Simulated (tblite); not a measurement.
Parent: `[O:1]=[CH:2][C:3](=[O:4])[SiH2:5][SiH2:6][OH:7]` with O1–C2–C3–O4 -121°, C2–C3–Si5–Si6 -81°, C3–Si5–Si6–O7 29°, Si5–Si6–O7–H 22°, C2H6O3Si2.

Computed geometry: GFN2-xTB, gas phase. One conformer each, not checked by frequencies here.

```csv
coordinate of the parent,value
O1=C2,1.218 Å
C2–C3,1.460 Å
C3=O4,1.206 Å
C3–Si5,1.948 Å
Si5–Si6,2.334 Å
Si6–O7,1.609 Å
O1–C2–C3,125.3°
C2–C3–O4,130.3°
C2–C3–Si5,108.8°
O4–C3–Si5,120.8°
C3–Si5–Si6,101.9°
Si5–Si6–O7,110.5°
```

Question: How does the shared frame change in `[O:1]=[CH:2][C:3](=[O:4])[SiH2:5][S:6][SiH2:7][OH:8]` with O1–C2–C3–O4 -104°, C2–C3–Si5–S6 117°, C3–Si5–S6–Si7 73°, Si5–S6–Si7–O8 -28°, S6–Si7–O8–H -26°, C2H6O3SSi2? Atoms pair as O1 = O1, C2 = C2, C3 = C3, O4 = O4, Si5 = Si5 (parent first).

Answer: 
```csv
parent,relative,value in the relative,change
O1=C2,O1=C2,1.201 Å,-0.017
C2–C3,C2–C3,1.469 Å,+0.009
C3=O4,C3=O4,1.212 Å,+0.006
C3–Si5,C3–Si5,1.956 Å,+0.008
O1–C2–C3,O1–C2–C3,128.1°,+2.8
C2–C3–O4,C2–C3–O4,128.1°,-2.2
C2–C3–Si5,C2–C3–Si5,110.7°,+1.9
O4–C3–Si5,O4–C3–Si5,121.0°,+0.2
```

Of the parent's bonds, O1–C2 changes most (-0.017 Å). Bonds of the relative outside the shared frame: Si5–S6 2.107, S6–Si7 2.217, Si7–O8 1.597 Å. Point group C1 → C1.

Question: How does the shared frame change in `[O:1]=[CH:2][C:3](=[O:4])[Si@@H:5]([F:6])[SiH2:7][OH:8]` with O1–C2–C3–O4 117°, C2–C3–Si5–F6 -44°, C3–Si5–Si7–O8 -13°, Si5–Si7–O8–H -35°, C2H5FO3Si2? Atoms pair as O1 = O1, C2 = C2, C3 = C3, O4 = O4, Si5 = Si5, Si6 = Si7, O7 = O8 (parent first).

Answer: 
```csv
parent,relative,value in the relative,change
O1=C2,O1=C2,1.214 Å,-0.004
C2–C3,C2–C3,1.471 Å,+0.011
C3=O4,C3=O4,1.206 Å,0.000
C3–Si5,C3–Si5,1.955 Å,+0.007
Si5–Si6,Si5–Si7,2.326 Å,-0.008
Si6–O7,Si7–O8,1.609 Å,0.000
O1–C2–C3,O1–C2–C3,124.6°,-0.7
C2–C3–O4,C2–C3–O4,128.8°,-1.5
C2–C3–Si5,C2–C3–Si5,110.1°,+1.3
O4–C3–Si5,O4–C3–Si5,121.0°,+0.2
C3–Si5–Si6,C3–Si5–Si7,107.4°,+5.5
Si5–Si6–O7,Si5–Si7–O8,110.1°,-0.4
```

Of the parent's bonds, C2–C3 changes most (+0.011 Å). Bonds of the relative outside the shared frame: Si5–F6 1.625 Å. Point group C1 → C1.

Cost: 3 timed runs behind this (GFN2-xTB geometry optimisation; inputs of 13 to 14 atoms) took 1.8 to 2.7 s of wall time each, on one thread of Arm Neoverse N1. The hosts were shared with other jobs, which can slow a run.
